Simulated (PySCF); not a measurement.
A geometry optimisation, step by step.

Compound: Ta(C5H4Me)2(CN)2, C14H14N2Ta (doublet state).
Bonds: Ta1–C2, Ta1–C4, Ta1–C5, Ta1–C6, Ta1–C7, Ta1–C15, Ta1–C17, Ta1–C18, Ta1–C19, Ta1–C20, Ta1–C28, Ta1–C30, C2–C3, C2–C4, C2–C7, C4–C5, C5–C6, C6–C7, C15–C16, C15–C17, C15–C20, C17–C18, C18–C19, C19–C20, C28–N29, C30–N31. Hydrogens: H8, H9, H10 on C3; H11 on C4; H12 on C5; H13 on C6; H14 on C7; H21, H22, H23 on C16; H24 on C17; H25 on C18; H26 on C19; H27 on C20.

Computed by this run: PySCF 2.14.0, PBE0-D3(BJ)/def2-SVP geometry optimisation, gas phase, def2 core potentials past Kr; unrestricted, density fitting, grid level 1; the optimiser is geomeTRIC in internal coordinates, started from a GFN1-xTB structure with every atom displaced at random (about 0.03 Å). 5 of its 14 geometries are shown. The frame can shift and turn from step to step; on so coarse a grid that alone can change the energy by a few meV, and forces under 0.02 eV/Å are noise.

Step 0: E = -19243.9573 eV, largest atomic force 7.765 eV/Å
```
atom  x, y, z in Å  |  force x, y, z in eV/Å
Ta1     0.126    0.235   -0.116   -1.415   3.186  -0.597
C2      0.509    0.312    2.155    2.019  -0.091   1.599
C3      1.821    0.350    2.773    2.769  -0.473   2.448
C4     -0.193    1.460    1.873   -5.359  -1.353  -1.336
C5     -1.545    0.966    1.393    2.878   1.592   1.736
C6     -1.516   -0.417    1.418   -0.776  -1.840   0.310
C7     -0.211   -0.845    1.886   -3.013   0.262  -0.489
H8      2.508   -0.507    2.503   -0.861   0.518   0.199
H9      1.764    0.380    3.943   -0.169  -0.252  -1.810
H10     2.420    1.246    2.534   -0.375   0.017  -0.244
H11    -0.056    2.478    2.096    0.874   1.339   0.103
H12    -2.379    1.600    1.200   -0.670   0.509  -0.501
H13    -2.420   -1.053    1.158    1.369   0.546   0.262
H14     0.022   -1.851    2.094    0.708  -1.255   0.173
C15    -0.744   -0.930   -1.954   -1.383   2.895   0.327
C16    -0.949   -2.339   -1.966    0.395  -1.560  -4.063
C17    -1.683    0.120   -1.621   -1.849  -2.126   0.352
C18    -1.144    1.383   -1.814    3.127  -3.094  -1.017
C19     0.189    1.151   -2.301   -0.778   3.518  -0.629
C20     0.366   -0.196   -2.357    4.443  -3.244  -2.544
H21    -0.058   -2.910   -1.857    1.233  -0.448   0.556
H22    -1.318   -2.729   -2.994    0.234   0.801   1.170
H23    -1.646   -2.655   -1.293   -2.253  -1.044   2.352
H24    -2.729   -0.091   -1.338    0.432   0.165   0.111
H25    -1.578    2.279   -1.719   -1.844   3.634   0.576
H26     0.837    1.993   -2.645   -0.213  -1.047   0.461
H27     1.322   -0.735   -2.718   -1.495   1.113   0.559
C28     1.648    1.805   -0.059   -5.425  -5.539  -0.438
N29     2.448    2.579   -0.037    5.345   5.306   0.201
C30     1.618   -1.096   -0.161    3.783  -4.122   0.481
N31     2.411   -1.991   -0.081   -1.729   2.084  -0.305
```

Step 3: E = -19246.1868 eV, largest atomic force 0.551 eV/Å
```
atom  x, y, z in Å  |  force x, y, z in eV/Å
Ta1     0.104    0.263   -0.125   -0.117   0.537  -0.047
C2      0.506    0.330    2.261   -0.131  -0.128  -0.175
C3      1.880    0.342    2.846   -0.160   0.003  -0.049
C4     -0.306    1.463    1.932   -0.018   0.011   0.256
C5     -1.554    1.006    1.463   -0.125  -0.091  -0.005
C6     -1.545   -0.418    1.486    0.040   0.118  -0.042
C7     -0.283   -0.832    1.973    0.021  -0.035   0.190
H8      2.437   -0.545    2.517    0.053   0.016   0.031
H9      1.814    0.336    3.945    0.045   0.014   0.001
H10     2.425    1.238    2.521    0.045  -0.006   0.031
H11    -0.039    2.511    2.058    0.164  -0.055  -0.072
H12    -2.382    1.645    1.154    0.007  -0.047  -0.056
H13    -2.363   -1.073    1.190    0.003  -0.010  -0.006
H14     0.023   -1.865    2.131    0.086   0.039  -0.052
C15    -0.757   -0.903   -2.024    0.164  -0.274  -0.124
C16    -0.954   -2.388   -2.036   -0.018   0.140   0.220
C17    -1.703    0.089   -1.645   -0.018  -0.008   0.024
C18    -1.129    1.376   -1.864   -0.080   0.125   0.016
C19     0.167    1.184   -2.393    0.067  -0.080  -0.155
C20     0.410   -0.209   -2.481   -0.155   0.077   0.121
H21    -0.004   -2.904   -1.832   -0.028  -0.009  -0.048
H22    -1.337   -2.715   -3.015    0.013  -0.040  -0.026
H23    -1.679   -2.697   -1.266    0.042   0.000  -0.102
H24    -2.711   -0.114   -1.288   -0.008   0.033   0.028
H25    -1.601    2.346   -1.693    0.022  -0.121   0.038
H26     0.857    1.980   -2.663    0.059  -0.058   0.042
H27     1.329   -0.685   -2.817    0.008   0.030  -0.015
C28     1.621    1.793   -0.101    0.324   0.222  -0.029
N29     2.429    2.638   -0.062   -0.302  -0.274   0.004
C30     1.692   -1.178   -0.113   -0.091  -0.066   0.025
N31     2.492   -2.027   -0.068    0.088  -0.062  -0.023
```

Step 6: E = -19246.2118 eV, largest atomic force 0.250 eV/Å
```
atom  x, y, z in Å  |  force x, y, z in eV/Å
Ta1     0.095    0.278   -0.127    0.007   0.249   0.016
C2      0.502    0.330    2.258    0.036  -0.015   0.004
C3      1.873    0.354    2.843    0.023  -0.003   0.020
C4     -0.307    1.465    1.945    0.009  -0.025  -0.017
C5     -1.558    1.010    1.467    0.019  -0.007  -0.011
C6     -1.543   -0.413    1.488    0.021  -0.065   0.001
C7     -0.284   -0.830    1.981   -0.010  -0.013  -0.021
H8      2.451   -0.525    2.527   -0.010  -0.003  -0.004
H9      1.815    0.355    3.943   -0.008   0.000  -0.003
H10     2.420    1.252    2.523   -0.006   0.000  -0.007
H11     0.014    2.501    2.035   -0.031   0.012   0.003
H12    -2.382    1.638    1.130   -0.003   0.006   0.014
H13    -2.355   -1.071    1.184   -0.013   0.011   0.005
H14     0.050   -1.858    2.111   -0.012  -0.006   0.003
C15    -0.760   -0.909   -2.022   -0.016  -0.004   0.030
C16    -0.945   -2.390   -2.019   -0.002  -0.020  -0.034
C17    -1.707    0.086   -1.639    0.013  -0.020  -0.001
C18    -1.139    1.376   -1.863    0.002  -0.045  -0.016
C19     0.155    1.184   -2.403   -0.011  -0.015   0.026
C20     0.397   -0.207   -2.481    0.036  -0.035  -0.007
H21     0.005   -2.900   -1.806    0.002   0.000   0.013
H22    -1.306   -2.735   -3.002    0.005   0.006   0.004
H23    -1.682   -2.705   -1.267   -0.013   0.002   0.013
H24    -2.711   -0.110   -1.265   -0.002   0.001  -0.009
H25    -1.613    2.336   -1.669   -0.011   0.018  -0.005
H26     0.865    1.967   -2.658   -0.008   0.008  -0.007
H27     1.320   -0.673   -2.821    0.000   0.001  -0.004
C28     1.626    1.790   -0.113   -0.030  -0.073  -0.002
N29     2.423    2.640   -0.066    0.055   0.058   0.003
C30     1.661   -1.197   -0.120   -0.027  -0.032  -0.005
N31     2.458   -2.050   -0.102   -0.015   0.009  -0.001
```

Step 10: E = -19246.2179 eV, largest atomic force 0.036 eV/Å
```
atom  x, y, z in Å  |  force x, y, z in eV/Å
Ta1     0.093    0.310   -0.131   -0.012   0.014  -0.011
C2      0.516    0.347    2.249   -0.017  -0.015   0.023
C3      1.889    0.377    2.832   -0.004   0.006  -0.016
C4     -0.309    1.475    1.945   -0.001   0.001  -0.014
C5     -1.556    1.006    1.473   -0.010  -0.019   0.009
C6     -1.526   -0.418    1.491   -0.019   0.025   0.015
C7     -0.261   -0.820    1.976    0.017  -0.005  -0.016
H8      2.464   -0.505    2.519    0.003   0.001   0.002
H9      1.829    0.383    3.933    0.003   0.001   0.000
H10     2.433    1.274    2.506    0.002   0.000   0.001
H11    -0.010    2.517    2.039    0.010  -0.004   0.009
H12    -2.394    1.624    1.152    0.005   0.004  -0.004
H13    -2.338   -1.081    1.196    0.010  -0.009  -0.007
H14     0.084   -1.845    2.099   -0.003   0.001   0.006
C15    -0.755   -0.921   -2.006   -0.006   0.005   0.003
C16    -0.928   -2.404   -1.983    0.006   0.004   0.006
C17    -1.715    0.067   -1.639   -0.003  -0.001  -0.003
C18    -1.166    1.361   -1.883   -0.013   0.004   0.011
C19     0.131    1.180   -2.416    0.021  -0.021  -0.015
C20     0.394   -0.209   -2.476   -0.011   0.003  -0.008
H21     0.014   -2.902   -1.713    0.000   0.000  -0.001
H22    -1.238   -2.768   -2.976    0.002  -0.002  -0.001
H23    -1.698   -2.706   -1.260    0.002  -0.001  -0.006
H24    -2.718   -0.138   -1.265    0.002  -0.002   0.006
H25    -1.659    2.316   -1.708    0.010  -0.001  -0.002
H26     0.828    1.969   -2.688   -0.006   0.005   0.004
H27     1.322   -0.665   -2.815    0.000  -0.005   0.007
C28     1.645    1.800   -0.129    0.013   0.026   0.002
N29     2.453    2.643   -0.085   -0.013  -0.022  -0.004
C30     1.623   -1.199   -0.126    0.011   0.009  -0.001
N31     2.394   -2.076   -0.117    0.001  -0.004   0.005
```

Step 13: E = -19246.2179 eV, largest atomic force under 0.02 eV/Å
```
atom  x, y, z in Å  |  force x, y, z in eV/Å
Ta1     0.090    0.312   -0.131   -0.010   0.008   0.007
C2      0.515    0.351    2.249   -0.006  -0.004   0.009
C3      1.890    0.385    2.827   -0.004   0.001  -0.003
C4     -0.312    1.476    1.944    0.000  -0.001  -0.005
C5     -1.560    1.004    1.474   -0.001  -0.006   0.003
C6     -1.526   -0.419    1.494   -0.006   0.009   0.002
C7     -0.259   -0.819    1.976    0.008  -0.005  -0.005
H8      2.467   -0.495    2.513    0.001   0.001   0.001
H9      1.835    0.392    3.928    0.001   0.001  -0.001
H10     2.430    1.283    2.498    0.001   0.001   0.001
H11    -0.014    2.519    2.040    0.006  -0.001   0.001
H12    -2.397    1.622    1.153    0.001   0.001  -0.002
H13    -2.335   -1.086    1.197    0.003  -0.002  -0.002
H14     0.087   -1.843    2.101    0.000  -0.001   0.000
C15    -0.755   -0.924   -2.004   -0.001  -0.019   0.002
C16    -0.921   -2.408   -1.980   -0.003   0.011   0.006
C17    -1.717    0.061   -1.637    0.000   0.006  -0.004
C18    -1.171    1.356   -1.884   -0.001  -0.006   0.001
C19     0.127    1.177   -2.418    0.004  -0.011  -0.004
C20     0.392   -0.212   -2.476    0.001   0.013  -0.004
H21     0.022   -2.901   -1.707    0.002  -0.002  -0.002
H22    -1.227   -2.774   -2.974    0.003  -0.003   0.000
H23    -1.693   -2.714   -1.260   -0.002  -0.001  -0.001
H24    -2.718   -0.145   -1.261    0.000   0.000   0.002
H25    -1.664    2.311   -1.711    0.000   0.003   0.001
H26     0.820    1.969   -2.692   -0.001   0.001   0.002
H27     1.321   -0.667   -2.812   -0.002  -0.002   0.001
C28     1.642    1.804   -0.133   -0.004   0.003   0.000
N29     2.451    2.644   -0.093    0.001  -0.001  -0.001
C30     1.624   -1.194   -0.122    0.010   0.004  -0.005
N31     2.396   -2.071   -0.107   -0.001   0.002   0.001
```

Task: Summarise the path.

Result: The energy falls by 2.2606 eV from step 0 to step 13; nine tenths of that is first reached at step 2. It never rises by more than 0.2 meV. The largest force goes from 7.765 to under 0.02 eV/Å. Among the bonds Ta1–C30 changes most, from 2.000 to 2.150 Å; the atoms move by 0.086 Å rms after alignment.

Task: Follow the three bonds and two angles with the largest change from start to end.

Result: 
```
step  E above end (eV)  largest force (eV/Å)  Ta1–C30 (Å)  Ta1–C20 (Å)  Ta1–C7 (Å)  Ta1–C4–H11 (°)  C2–C4–H11 (°)
   0            2.2606                 7.765        2.000        2.294       2.300           131.7          134.3
   1            0.2598                 1.774        2.197        2.385       2.371           128.3          130.9
   2            0.0975                 0.686        2.166        2.408       2.384           125.6          129.1
   3            0.0311                 0.551        2.145        2.422       2.398           122.3          126.6
   4            0.0135                 0.414        2.145        2.425       2.406           120.4          125.3
   5            0.0080                 0.334        2.149        2.424       2.410           119.5          124.8
   6            0.0061                 0.250        2.151        2.423       2.411           119.3          124.8
   7            0.0037                 0.176        2.152        2.421       2.413           119.1          124.9
   8            0.0017                 0.115        2.151        2.421       2.414           119.1          125.1
   9            0.0004                 0.066        2.150        2.421       2.416           119.2          125.3
  10            0.0000                 0.036        2.149        2.421       2.417           119.4          125.3
  11           -0.0001                 0.024        2.149        2.421       2.417           119.5          125.3
  12            0.0001                 0.025        2.150        2.421       2.417           119.5          125.2
  13            0.0000            under 0.02        2.150        2.421       2.417           119.5          125.2
```

The cost below is that of the whole optimisation. On one thread, Arm Neoverse V1 (aarch64), shared host with 32 logical CPUs at a one-minute load of 15, this took 66 min wall and 2.0 GiB of memory at its peak.
